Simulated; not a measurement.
Results of a calculation; reference values are marked as such.
Species: C5+. Configuration: 1s1. Code: a radial shooting solver on a logarithmic mesh with Libxc functionals. Model: Dirac Kohn-Sham, revPBE, spin-unpolarised, spherical densities, finite nucleus; Fermi nuclear charge, rms radius 2.4702 fm.

Normalised radial functions P(r) = r R(r) (large component), r in bohr:

```
   r/bohr * 1s1/2 (the largest magnitude, 1.79, reaches the edge; | marks zero)
  0.01219 |         *
  0.01419 |           *
  0.01652 |            *
  0.01923 |              *
  0.02239 |                 *
  0.02607 |                   *
  0.03035 |                      *
  0.03533 |                         *
  0.04113 |                            *
  0.04788 |                               *
  0.05574 |                                   *
  0.06489 |                                       *
  0.07554 |                                          *
  0.08794 |                                              *
   0.1024 |                                                 *
   0.1192 |                                                   *
   0.1387 |                                                     *
   0.1615 |                                                      *
    0.188 |                                                      *
   0.2172 |                                                    *
   0.2528 |                                                 *
   0.2943 |                                            *
   0.3426 |                                       *
   0.3989 |                                *
   0.4643 |                         *
   0.5406 |                   *
   0.6293 |             *
   0.7326 |        *
   0.8529 |    *
   0.9929 |  *
```

1s1/2: eigenvalue -442.21 eV, 0 radial nodes, <r> = 0.253 bohr, 90 % of the charge inside 0.451 bohr.

Cost: the run behind this took 0.03 s (wall time) on one thread (processor not recorded).
